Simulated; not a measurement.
Input:

Input:
```yaml
crystal:
  periodic: [false, false, false]
  atoms:
    - {symbol: Tl, position_ang: [-0.00000000, -0.00000000, -0.45035874]}
    - {symbol: Cl, position_ang: [0.00000000, 0.00000000, 2.14582694]}
basis:
  gaussian:
    orbitals: def2-TZVP
hamiltonian:
  xc: b3lyp
  dispersion: d3bj
magnetization: {spin_polarized: true, initial_magnetization: 2}
phonons: {temperatures: {t_min: 298.15, t_max: 298.15, t_step: 100}}
```

### Question
Predict the final energy.

### Answer
-632.74357 Eh (B3LYP-D3(BJ)/def2-TZVP) for triplet TlCl, an excited state; the molecule's ground state is a closed-shell singlet. The basis has 87 functions.
